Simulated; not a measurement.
Reaction (formal exchange of groups at the Sn–N bond): `[NH2][SnH2][F]` + ethane → `C[CH2][SnH2][F]` + NH₃

Computed with an electronic-structure code on PBE0-D4/def2-TZVP structures; ΔE is electronic, products minus reactants. CBS: MP2 limit from def2 TZ/QZ plus the TZ coupled-cluster correction, frozen cores. This one scheme is used for every species. Functionals use def2-TZVPP. def2 core potentials past Kr. For Sn outer-core shells are correlated without core-valence functions, which leaves a few kJ/mol of doubt a bond. One conformer a species, not always the lowest.

Q: Is it downhill or uphill in electronic energy at CCSD(T)/CBS, and by how much? (An estimate is asked.)

A: Computed: Uphill: ΔE = +5.2 kcal/mol.

Q: What do these levels give: PBE-D4, ωB97M-V, PBE0, HF/def2-QZVPP, SCS-MP2/def2-QZVPP, MP2/CBS(def2)? (Best estimate.)

A: the program gave: PBE-D4 5.3, ωB97M-V 6.0, PBE0 6.0, HF/def2-QZVPP 8.9, SCS-MP2/def2-QZVPP 6.1, MP2/CBS(def2) 5.0 kcal/mol.

Largest T1 diagnostic among the species: 0.013.

The D4 term adds −1.2 kcal/mol with B3LYP and −0.7 kcal/mol with PBE0; it sums over pairs of atoms, weighted by their polarisabilities, and B3LYP, whose exchange is more repulsive, gets the larger term. In def2-TZVPP, CCSD(T) changes the Hartree–Fock value by −3.3 kcal/mol (the triples alone add −0.2 kcal/mol) and MP2 changes it by −3.5 kcal/mol.

B3LYP here is the variant with VWN-RPA as its local correlation; programs differ in this.

Wall times of runs on species here (4 to 11 atoms): PBE0-D4/def2-TZVPP single point (4 runs), 0.46 to 2.6 s each on 2 to 4 threads; MP2/def2-QZVPP single point, 21 s on 4 threads. They ran on AMD EPYC 7R13 or Arm Neoverse V1 (where recorded). Some hosts were shared, and the program was a development build.
